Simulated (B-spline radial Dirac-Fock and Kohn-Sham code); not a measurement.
## X-ray scattering factor of Md

System: the free mendelevium atom, configuration [Rn] 5f13 7s1 7p1 (not the ground configuration).

Method: Dirac-Fock densities. Computed with a radial finite-basis atomic code. f₀ is the Fourier transform of the spherical electron density, S the Waller-Hartree incoherent function, and s = sin θ/λ.

```tsv
s (Å⁻¹)	f₀	S
0	101.000	0.000
0.09	96.438	4.891
0.11	94.865	6.275
0.13	93.199	7.672
0.16	90.537	9.739
0.19	87.719	11.719
0.23	83.826	14.174
0.28	78.950	16.987
0.34	73.380	20.153
0.4	68.315	23.171
0.49	61.755	27.394
0.59	55.751	31.681
0.71	49.904	36.386
0.85	44.428	41.320
1.03	38.856	46.926
1.24	33.692	52.607
1.5	28.446	58.228
1.81	23.315	63.226
2.18	18.751	67.976
2.63	15.305	72.942
3.17	12.977	77.956
3.82	10.939	82.517
4.61	8.682	86.333
```

f₀ starts at the number of electrons, 101, and has fallen to half at s ≈ 0.70 Å⁻¹. The sum of ⟨r²⟩ over the electrons is 112.0 bohr². It fixes the forward electron scattering factor, f_e(0) = (a₀/3)Σ⟨r²⟩ = 19.759 Å.
